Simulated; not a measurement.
Results of a calculation; reference values are marked as such.
Ag3+, 44 electrons, occupied as [Kr] 4d8. Code: a radial shooting solver on a logarithmic mesh with Libxc functionals. Model: scalar-relativistic Kohn-Sham, PBE, spin-polarised, spherical densities, finite nucleus; open shells are filled with parallel spins first (spin-orbit coupling, left out, can overturn this in heavy ions); Fermi nuclear charge, rms radius 4.5454 fm.

Local quantities along the radius. ELF = 1/(1 + alpha^2) is the electron localisation function; alpha = (tau - tau_W)/tau_unif compares the Pauli kinetic energy density with that of the uniform gas (summed over spins); 4 pi r^2 rho is in e/bohr; s = |grad rho|/(2 (3 pi^2)^(1/3) rho^(4/3)) is the reduced gradient. tau is taken from the large components.

| r (bohr) | ELF | alpha | 4 pi r^2 rho | s |
|---|---|---|---|---|
| 0.001866 | 0.999 | 0.02302 | 3.707 | 0.5862 |
| 0.002468 | 0.999 | 0.02419 | 5.926 | 0.5440 |
| 0.003266 | 0.999 | 0.02632 | 9.301 | 0.5169 |
| 0.004356 | 0.999 | 0.03001 | 14.42 | 0.5025 |
| 0.005764 | 0.999 | 0.03598 | 21.37 | 0.5009 |
| 0.007626 | 0.998 | 0.04607 | 30.36 | 0.5117 |
| 0.01009 | 0.996 | 0.06413 | 40.81 | 0.5362 |
| 0.01335 | 0.990 | 0.09916 | 51.05 | 0.5767 |
| 0.01767 | 0.971 | 0.1740 | 58.34 | 0.6343 |
| 0.02337 | 0.891 | 0.3490 | 60.02 | 0.7013 |
| 0.03093 | 0.639 | 0.7516 | 56.12 | 0.7329 |
| 0.04092 | 0.353 | 1.353 | 51.82 | 0.6190 |
| 0.05458 | 0.356 | 1.346 | 55.37 | 0.3692 |
| 0.07221 | 0.607 | 0.8044 | 67.76 | 0.2861 |
| 0.09555 | 0.760 | 0.5624 | 76.14 | 0.3821 |
| 0.1264 | 0.646 | 0.7402 | 67.52 | 0.5224 |
| 0.1673 | 0.333 | 1.417 | 52.68 | 0.4747 |
| 0.2213 | 0.425 | 1.164 | 53.92 | 0.2251 |
| 0.2928 | 0.730 | 0.6075 | 61.09 | 0.2980 |
| 0.3875 | 0.732 | 0.6057 | 46.64 | 0.5590 |
| 0.5127 | 0.292 | 1.558 | 23.03 | 0.7563 |
| 0.6838 | 0.314 | 1.479 | 16.87 | 0.2638 |
| 0.9047 | 0.747 | 0.5819 | 18.51 | 0.3378 |
| 1.197 | 0.712 | 0.6363 | 13.00 | 0.6328 |
| 1.584 | 0.438 | 1.132 | 5.550 | 1.060 |
| 2.096 | 0.138 | 2.503 | 1.544 | 1.863 |
| 2.773 | 0.021 | 6.869 | 0.2682 | 3.859 |
| 3.669 | 0.001 | 28.86 | 0.02330 | 10.53 |
| 4.854 | 0.000 | 240.2 | 0.0007330 | 40.76 |

On this mesh the ELF has minima near r = 0.047, 0.19, 0.59 bohr, which separate the shells, and maxima near 0.096 (0.76), 0.34 (0.77), 1.0 (0.77).

Run time: the run behind this needed 0.28 s (wall time) on one thread (processor not recorded).
